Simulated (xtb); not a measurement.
C₇H₈O, charge -1, doublet, at a GFN2-xTB geometry (a state made from the parent by changing its charge; the spin is typed, not shown lowest).

The xtb input:
```
$ xtb mol.xyz --gfn 1 --chrg -1 --uhf 1 --gbsa methanol --json

# file mol.xyz
16

C     -2.85244637     0.12104586     0.40364234
C     -1.35653744     0.04384248     0.19780971
C     -0.51317418     0.69714256     1.07399337
C      0.92427427     0.64301766     0.86077453
C      1.40476273    -0.06894844    -0.22366714
O      2.79780312    -0.12966404    -0.44173020
C      0.57900027    -0.72601675    -1.10521236
C     -0.85612172    -0.66557300    -0.88207204
H     -3.33705407    -0.81257766     0.11131366
H     -3.09489473     0.32359776     1.44835031
H     -3.28751045     0.92314510    -0.20134839
H     -0.89948791     1.25305374     1.92222612
H      1.59857798     1.15407491     1.54432546
H      3.19369358     0.38431560     0.27066129
H      0.98402782    -1.27492021    -1.94397149
H     -1.51832279    -1.18043904    -1.56932591
```

Task: What does this run give for the total energy, partial charges in atom order?

Result: 
| Quantity | Value |
|---|---|
| total energy | -24.0499 Eh |
| partial charges in atom order | C1 -0.09, C2 -0.02, C3 -0.16, C4 -0.23, C5 0.22, O6 -0.61, C7 -0.21, C8 -0.18, H9 0.01, H10 0.01, H11 0.01, H12 -0.03, H13 -0.02, H14 0.35, H15 -0.02, H16 -0.03 |
